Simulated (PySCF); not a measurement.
**$^{15}$N chemical shifts**

Isolated molecule, one conformer, equivalent nuclei averaged, no relativistic terms. Shielding tensors at PBE0/pcSseg-1 (GIAO); coordinates at the GFN2-xTB level; PySCF 2.14.

Shieldings were converted by a linear fit to measured shifts: $^{15}$N: δ = -148.07 − 0.921σ (rms 6.3 ppm, 71 shifts vs CH3NO2, solution or neat liquid). A few per cent of atoms miss by over 2 rms, more outside the fitted compound classes.

**Question.** Give the $^{15}$N shifts of `C\C=C/C=C\C=N/C`, `Fc1cnccn1`, `C=CC(=C)C(=C)CN`, `N#CCCC(=O)F`.

**Answer.** 
| compound | environment | δ (ppm) |
| --- | --- | --- |
| C\C=C/C=C\C=N/C | imine nitrogen | -36.4 |
| [F:1][c:2]1[cH:3][n:4][cH:5][cH:6][n:7]1 | N4: pyridine-type ring nitrogen | -27.8 |
| [F:1][c:2]1[cH:3][n:4][cH:5][cH:6][n:7]1 | N7: pyridine-type ring nitrogen | -85.9 |
| C=CC(=C)C(=C)CN | amine nitrogen | -362.6 |
| N#CCCC(=O)F | nitrile nitrogen | -115.3 |

**Question.** Match the shifts -9.5, -31.4, -118.8, -365.7 ppm to `C=C(C)/C=N\C(=C)C`, `C=N[C@@]12CCC[C@@H]1C2`, `C=C(C1CC1)[C@H]1CN1`, `Fc1ncccn1`.

**Answer.** -9.5: C=N[C@@]12CCC[C@@H]1C2 (imine nitrogen); -31.4: C=C(C)/C=N\C(=C)C (imine nitrogen); -118.8: Fc1ncccn1 (pyridine-type ring nitrogen); -365.7: C=C(C1CC1)[C@H]1CN1 (amine nitrogen).

Cost: 8 timed runs behind this (PBE0/pcSseg-1 NMR shielding; inputs of 10 to 19 atoms) took 10 s to 1.8 min of wall time each (median 24 s), on one thread of various AMD EPYC and Arm Neoverse processors (where recorded). Some hosts were shared, so the times are rough.
